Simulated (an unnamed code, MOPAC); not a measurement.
Species: selenium dioxide, SeO$_{2}$, charge 0, multiplicity 1. SMILES: O=[Se]=O
Geometry: optimised at B3LYP-D3(BJ)/def2-TZVP (unnamed code).

Wanted: vertical ionisation energy to the doublet, in eV. Terms: spin-orbit terms left out; UHF or UKS for open shells; dispersion terms only where a functional's name holds one; 6-31G* and kin with 6d, 5d where marked; non-relativistic; PM7 with its own dispersion and hydrogen-bond terms; each state is the SCF solution reached for its charge and spin. Ab initio and DFT rows: single points at B3LYP-D3(BJ) geometries (unnamed code). Semi-empirical rows: differences of heats of formation at the shared geometry for vertical values.

| species | coefficient | E at PBE/6-31G* (unnamed code), Eh | E at PBE0/def2-TZVPD (unnamed code), Eh | heat of formation at PM7 (MOPAC), kcal/mol |
|---|---|---|---|---|
| charge 1, doublet | +1 | -2550.72244 | -2551.12868 | 162.08 |
| charge 0, singlet | -1 | -2551.13900 | -2551.56133 | -34.34 |

 1 Eh = 27.2114 eV and 1 eV = 23.0605 kcal/mol.

Task: Compute it at each level from the table.

Result: 
- PBE/6-31G*: the sum of coefficient times E is 0.41656 Eh, or 11.335 eV. Result: 11.34 eV.
- PBE0/def2-TZVPD: the sum of coefficient times E is 0.43265 Eh, or 11.773 eV. Result: 11.77 eV.
- PM7: the sum of coefficient times heat of formation is 196.42 kcal/mol, or 8.52 eV.
